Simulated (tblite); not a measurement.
Species: C5H11ClO3S.
Numbering: `[CH3:1][O:2][C@@H:3]([CH3:4])[C@@H:5]([CH3:6])[S:7](=[O:8])(=[O:9])[Cl:10]` (hydrogens: H11, H12, H13 on C1; H14 on C3; H15, H16, H17 on C4; H18 on C5; H19, H20, H21 on C6)

Cartesian coordinates in Å at the GFN2-xTB level; atoms count from 1:
```xyz
21
C5H11ClO3S angstrom
C      2.2184    0.5685    0.8202
O      0.9404   -0.0097    0.6747
C      0.4192   -0.0353   -0.6457
C      0.8110   -1.2996   -1.4060
C     -1.0750    0.1220   -0.4046
C     -1.7887   -1.0613    0.1935
S     -1.0182    1.4152    0.9078
O     -0.1476    2.4914    0.5561
O     -1.0807    0.9456    2.2491
Cl    -2.8996    2.1718    0.5822
H      2.4444    0.5221    1.8831
H      2.9746    0.0122    0.2575
H      2.2051    1.6143    0.4984
H      0.7723    0.8539   -1.1886
H      0.2842   -1.3365   -2.3551
H      0.5641   -2.1797   -0.8196
H      1.8801   -1.3013   -1.6009
H     -1.6068    0.5609   -1.2462
H     -1.2327   -1.4167    1.0576
H     -1.8922   -1.8644   -0.5332
H     -2.7811   -0.7566    0.5194
```

All values are computed: GFN2-xTB (tblite) harmonic vibrations without scaling, gas phase. Against measured fundamentals such values can be off by several per cent, at times by over 20. One conformer, not necessarily the lowest.

Harmonic wavenumbers (cm⁻¹): 70.4, 87.9, 109.7, 139.8, 157.5, 185.3, 194.3, 202.3, 210.0, 250.9, 285.9, 297.4, 335.7, 340.1, 374.2, 424.0, 483.2, 507.9, 615.2, 682.0, 846.7, 906.2, 983.1, 1018.5, 1035.9, 1062.0, 1102.7, 1114.0, 1117.0, 1130.6, 1151.6, 1170.2, 1185.3, 1289.3, 1296.9, 1309.0, 1315.8, 1391.4, 1395.2, 1399.4, 1460.1, 1463.3, 1467.2, 1472.0, 1481.1, 1491.3, 2880.0, 2935.5, 2950.5, 2992.9, 3029.5, 3037.3, 3040.1, 3049.1, 3053.8, 3056.8, 3063.0.

A = 1643, B = 788.0, C = 653.7 MHz; mass 186.012 u (most abundant isotopes); point group C1, symmetry number 1.

Q: Zero-point energy?

A: ½Σν̃ = 35549 cm⁻¹ = 425.26 kJ/mol.

Q: Give the ideal-gas entropy at 298.15 K and 1 bar in the rigid-rotor, harmonic-oscillator model (classical rotation).

A: Translation 174.03, rotation 126.86, vibration 157.00: S = 457.9 J/(mol K).

Q: And Cp and H(298.15 K) − H(0)?

A: Cp = 193.67 J/(mol K), of which vibrations give 160.41 (their classical limit is 57 R = 473.9); H(298.15 K) − H(0) = 35.55 kJ/mol without the zero-point energy, 25.64 from vibrations.

Q: Which modes carry the vibrational entropy at 298.15 K?

A: 70.4 cm⁻¹: 17.33; 87.9 cm⁻¹: 15.51; 109.7 cm⁻¹: 13.70; 139.8 cm⁻¹: 11.74; 157.5 cm⁻¹: 10.79; 185.3 cm⁻¹: 9.52 J/(mol K); the other 51 give 78.41 together.

Q: How do the functions run with temperature in this model?

A: 
```tsv
T (K)	S (J/(mol K))	Cp (J/(mol K))	H − H(0) (kJ/mol)	G − H(0) (kJ/mol)	ln q(vib)
50	251.4	56.9	2.03	-10.54	0.31
100	303.7	97.5	5.92	-24.45	1.59
373.15	504.8	225.4	51.27	-137.09	11.10
500	577.6	273.4	83.00	-205.82	15.25
750	702.4	341.8	160.53	-366.30	22.86
1000	807.3	386.5	251.93	-555.38	29.77
```

q(vib) and H(0) count from the zero-point level.

Q: What must be added to the electronic energy to get the Gibbs energy at 298.15 K and 1 bar?

A: ZPE + [H(298.15 K) − H(0)] − T·S = 425.26 + 35.55 − 136.52 = 324.29 kJ/mol.

Hindered rotation and anharmonicity are outside this model. Other conformers, if any are populated, would add a mixing term that is left out. The structure is chiral; the term R ln 2 for an equal mix with its mirror image is left out.

The GFN2-xTB harmonic vibrations run behind this (21 atoms in its input) took 1.1 s of wall time on one thread of Arm Neoverse V1. The host was shared with other jobs, which can slow a run.
